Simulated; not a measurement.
Values are calculated unless marked as measured or tabulated.
Cn, 112 electrons, occupied as [Rn] 5f12 6d10 7s2 7p2 (a chosen configuration; the ground configuration is not known). Level of theory: scalar-relativistic Kohn-Sham, LDA (Slater exchange, Perdew-Wang correlation), spin-polarised, spherical densities, finite nucleus; open shells are filled with parallel spins first (spin-orbit coupling, left out, can overturn this in heavy ions); Fermi nuclear charge, rms radius 6.07 fm (estimated from 0.836 A^(1/3) + 0.57 fm) (a radial shooting solver on a logarithmic mesh with Libxc functionals).

Normalised radial functions P(r) = r R(r), r in bohr:

```
   r/bohr * 6d down (the largest magnitude, 0.888, reaches the edge; | marks zero)
 0.001635                             *
 0.002269                             *
  0.00315                             *
 0.004339                             *
 0.006023                             *
 0.008294                             *
  0.01151                             *
  0.01598                             |*
  0.02201                             | *
  0.03056                             |  *
  0.04208                             |     *
  0.05841                             |      *
  0.08109                             |     *
   0.1117                             |*
    0.155                      *      |
   0.2135                   *         |
   0.2963                            *|
   0.4114                             |            *
   0.5665                             |          *
   0.7865                     *       |
    1.083    *                        |
    1.503  *                          |
    2.087           *                 |
    2.874                     *       |
     3.99                           * |
    5.495                             *
    7.628                             *
    10.59                             *
```

6d down: eigenvalue -17.091 eV, 3 radial nodes at r = 0.118, 0.301, 0.700 bohr, <r> = 1.57 bohr, 90 % of the charge inside 2.33 bohr.

The calculation behind this took 0.63 s of wall time on one thread (processor not recorded).
